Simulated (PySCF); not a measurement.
# AtF⁺: frontier orbitals

r²SCAN at R = 1.985 Å; PySCF, scalar-relativistic core potentials, basis sets At def2-SVP with ECP60, F def2-SVP. State: ²Π (doublet), unpaired electrons π ↑. Only the outer orbitals are listed, counted within each symmetry, core potentials removing the inner ones.

```
spin  orbital  occ.  ε (eV)  on At (%)   main shells (%)
   α       5σ     1  -37.46          8            90 F s
   α       6σ     1  -28.87         92           92 At s
   α       7σ     1  -19.12         29   68 F p, 27 At p
   α       3π     1  -18.05         25   75 F p, 24 At p
   α       3π     1  -17.52         17   83 F p, 16 At p
   α       4π     1  -15.38         77   76 At p, 24 F p
   α       4π     1  -14.32         84   84 At p, 16 F p
   α       8σ     0  -11.80         77   71 At p, 24 F p
   α       9σ     0   -1.12        100  89 At s, 11 At d
   α       2δ     0    0.64        100          100 At d
   β       5σ     1  -37.22          8            90 F s
   β       6σ     1  -28.04         92           92 At s
   β       7σ     1  -18.97         28   69 F p, 25 At p
   β       3π     1  -17.38         16   84 F p, 15 At p
   β       3π     1  -17.26         14   86 F p, 13 At p
   β       4π     1  -13.99         86   85 At p, 14 F p
   β       4π     0  -13.53         88   87 At p, 12 F p
   β       8σ     0  -11.38         79   73 At p, 22 F p
   β       9σ     0   -0.56        101           95 At s
```

Task: Which are the highest filled and the lowest empty level, where do they sit, and how wide is the gap?

Result: Highest filled β 4π at -13.99 eV (in %: 85 At p, 14 F p); lowest empty β 4π at -13.53 eV (in %: 87 At p, 12 F p); the gap at r²SCAN is 0.46 eV. Both belong to one degenerate shell, split only by its one-sided filling, so this is no excitation gap.

```json
{"bond order (Mayer)": "1.13", "⟨S²⟩": "0.752", "charge on At (Mulliken, basis-dependent)": "1.25", "charge on At (Löwdin, basis-dependent)": "1.18", "dipole moment (positive dipole points towards F; it is taken about the centre of mass and depends on that origin)": "-2.30 D"}
```

Shares are Mulliken populations and can fall outside 0 to 100 %.

Spin–orbit coupling is left out, which matters for elements this heavy, above all for dissociation energies. The state is the lowest determinant that a PBE0 search found; another state may lie lower at other levels.
